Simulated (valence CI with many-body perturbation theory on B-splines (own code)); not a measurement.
Values are calculated unless marked as measured or tabulated.
**Ladder of approximations for Mc44+**

Method: valence CI with perturbative core correlation (CI+MBPT): three valence electrons over a frozen Dirac-Fock core [Xe] 4f14, a basis of 9 s, 9 p, 10 d, 8 f, 5 g, 3 h, 1 i functions for each j, with the one-electron correlation potential Σ1, the two-electron term Σ2, the three-electron term Σ3, Breit, model QED; selected CI, second order for the rest (own B-spline code, finite nucleus).

No measured spectrum was set against this ion. As an estimate, large intervals hold to a few tenths of a per cent, small ones and those within an open d or f shell to about a per cent. The list stops below the first excitations out of the core. Only levels of the ground parity were solved; by the run's estimate the other parity begins above the list, which can be wrong where configurations are misplaced. The start configuration was taken from a lighter ion of the sequence.

Each rung adds one term. CI alone is the Dirac-Coulomb CI over the frozen core; QED comes last and gives the full result, which names the levels. Energies are above (5d3/2^3) J=3/2 on the same rung, in cm⁻¹.

Levels are named by their leading jj configuration (3d3/2^4 stands for four electrons in 3d with j = 3/2), which in mixed levels can hold well under half, so a name can repeat and another be missing. Letters in brackets count levels of one name in rising energy.

```tsv
Level	CI alone
(5d3/2^2 5d5/2) J=5/2 [a]	363478
(5d3/2^2 5d5/2) J=3/2	377568
(5d3/2^2 5d5/2) J=9/2	395544
(5d3/2^2 5d5/2) J=1/2	393410
(5d3/2^2 5d5/2) J=7/2	395835
(5d3/2^2 5d5/2) J=5/2 [b]	461107
(5d3/2 5d5/2^2) J=7/2 [a]	751109
(5d3/2 5d5/2^2) J=9/2	768068
(5d3/2 5d5/2^2) J=3/2 [a]	775979
(5d3/2 5d5/2^2) J=1/2	784524
(5d3/2 5d5/2^2) J=5/2 [a]	786710
(5d3/2 5d5/2^2) J=11/2	796130
(5d3/2 5d5/2^2) J=7/2 [b]	816451
(5d3/2 5d5/2^2) J=5/2 [b]	816529
(5d3/2 5d5/2^2) J=3/2 [b]	869777
```

(1) What do these energies become with core correlation, Breit and QED?

(2) How does the ionisation energy move along the ladder, and which term matters most?

## Answers

(1) (5d3/2^2 5d5/2) J=5/2 [a] 362696 (-782); (5d3/2^2 5d5/2) J=3/2 376669 (-899); (5d3/2^2 5d5/2) J=9/2 392094 (-3450); (5d3/2^2 5d5/2) J=1/2 392203 (-1207); (5d3/2^2 5d5/2) J=7/2 393044 (-2792); (5d3/2^2 5d5/2) J=5/2 [b] 457813 (-3293); (5d3/2 5d5/2^2) J=7/2 [a] 749507 (-1601); (5d3/2 5d5/2^2) J=9/2 765078 (-2990); (5d3/2 5d5/2^2) J=3/2 [a] 775095 (-884); (5d3/2 5d5/2^2) J=1/2 783371 (-1152); (5d3/2 5d5/2^2) J=5/2 [a] 783852 (-2858); (5d3/2 5d5/2^2) J=11/2 790980 (-5149); (5d3/2 5d5/2^2) J=7/2 [b] 812166 (-4286); (5d3/2 5d5/2^2) J=5/2 [b] 813038 (-3491); (5d3/2 5d5/2^2) J=3/2 [b] 867733 (-2044).

(2) CI alone 1726.1, + Σ1 1728.9, + Σ2 1730.4, + Σ3 1730.3, + Breit 1728.7, + QED 1728.8 eV. The largest step is Σ1, 2.8 eV.

Run time: the run behind this needed 77 s of wall time on one thread of Arm Neoverse V1. The host was shared with other jobs, which can slow a run.
